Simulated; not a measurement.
Species: Rn3+. Configuration: [Hg] 6p3.

Calculated with a radial shooting solver on a logarithmic mesh with Libxc functionals: scalar-relativistic Kohn-Sham, LB94 model potential, spin-unpolarised, spherical densities, finite nucleus; Fermi nuclear charge, rms radius 5.6915 fm.

Energy parts (hartree):
part                   energy
kinetic            27048.7625
electron-nucleus  -59049.7154
Hartree             8874.0823
(The LB94 potential has no energy functional, so no total or exchange-correlation energy is given.)

Orbitals (lengths in bohr, moments of r in powers of bohr; r(max) is where P^2 peaks):
orbital  occ.  eigenvalue (hartree)      <r^2>   <1/r>    r(max)
1s          2             -3634.493  0.0003144   109.4  0.009120
2s          2             -663.7541   0.004737   25.73   0.05337
2p          6             -563.4939   0.004103   22.22   0.04485
3s          2             -164.1369    0.03038   9.520    0.1507
3p          6             -135.7744    0.03183   8.518    0.1518
3d         10             -108.4945    0.02640   7.965    0.1238
4s          2             -40.21361     0.1437   4.114    0.3376
4p          6             -30.96305     0.1655   3.671    0.3580
4d         10             -20.74892     0.1829   3.316    0.3627
4f         14              -9.60695     0.1945   2.960    0.3205
5s          2              -8.88374     0.6554   1.807    0.7162
5p          6              -6.14614     0.8459   1.553    0.7983
5d         10              -3.12976      1.292   1.233    0.9339
6s          2              -2.13202      3.412  0.7459     1.593
6p          3              -1.50671      5.083  0.6009     1.918

The highest occupied level is 6p at -41.000 eV. The electron density at the nucleus is 4.098e+06 e/bohr^3 (large components only).

The calculation behind this took 1.1 s (wall time) on one thread (processor not recorded).
